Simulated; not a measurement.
Reactions of C3H10Si2, SMILES `C=C(C)[SiH2][SiH3]`.

Gas-phase electronic energies from the program, PBE0-D4/def2-TZVP geometries. CCSD(T)/CBS is the MP2 limit (def2-TZVPP, def2-QZVPP) plus CCSD(T) − MP2 in def2-TZVPP, frozen cores. This one scheme is used for every species, atoms too. Open shells (•) are unrestricted, without spin–orbit coupling. Spin–orbit coupling would lower the free atoms: a little for C, Si. One conformer a species, not always the lowest.

Q: Order these by ΔE at CCSD(T)/CBS, lowest first. (Estimate.)
A. `C=C(C)[SiH2][SiH3]` → `C[SiH]1C[SiH2]C1`
B. `C=C(C)[SiH2][SiH3]` → `[SiH3]CC1C[SiH2]1`
C. `C=C(C)[SiH2][SiH3]` + H–F → `C=C(C)[SiH2]F` + SiH₄
D. `C=C(C)[SiH2][SiH3]` + `[OH][Al]([OH])[OH]` → `[OH][Al]([OH])[O][SiH3]` + `C=C(C)[SiH3]`
E. `C=C(C)[SiH2][SiH3]` + HCl → `C=C(Cl)[SiH2][SiH3]` + CH₄
F. `C=C(C)[SiH2][SiH3]` → 3 C• + 10 H• + 2 Si•
G. `C=C(C)[SiH2][SiH3]` + `C[O][AlH2]` → `C[O][AlH][SiH2][SiH3]` + `C=CC`
H. `C=C(C)[SiH2][SiH3]` + `OC1[SiH2]S1` → `[SiH3]OC1[SiH2]S1` + `C=C(C)[SiH3]`

A: A (-141.1 kJ/mol), C (-130.9 kJ/mol), D (-104.6 kJ/mol), H (-77.6 kJ/mol), G (-20.0 kJ/mol), E (+12.1 kJ/mol), B (+52.5 kJ/mol), F (+5361.4 kJ/mol).

Largest T1 diagnostic: 0.014, for `C[O][AlH][SiH2][SiH3]`.

Wall-clock times of runs on species here: CCSD(T)/def2-TZVPP single point (17 runs), 0.25 s to 22 min each. They ran on 2 to 4 threads of various AMD EPYC, Arm Neoverse and Intel Xeon processors (where recorded), plus one NVIDIA H100 GPU for one of the runs. Some shared hosts and GPUs; development build.
